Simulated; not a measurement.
CH₃F₂OSi (`[CH2][Si](O)(F)F`) radical. Charge 0, multiplicity 2.

```xyz
8

C    -0.609    1.001    0.765
Si   -0.031   -0.268   -0.396
O     1.366   -0.876    0.150
F    -1.107   -1.422   -0.582
F     0.151    0.321   -1.860
H    -0.053    1.253    1.660
H    -1.527    1.555    0.610
H     1.811   -1.564   -0.346
```

Give the diagnostics of a CCSD(T)/def2-TZVPP run (frozen core, the Gaussian-basis code of the program). (Estimate.)

Computed: T1 = 0.0116, largest single amplitude 0.019, largest double 0.022, (T) share of the correlation energy 3.0 %, 9 CCSD cycles. ⟨S²⟩ of the UHF reference is 0.760 against 0.75 for a pure state. T1 lies under the customary mark of 0.045 for open shells.
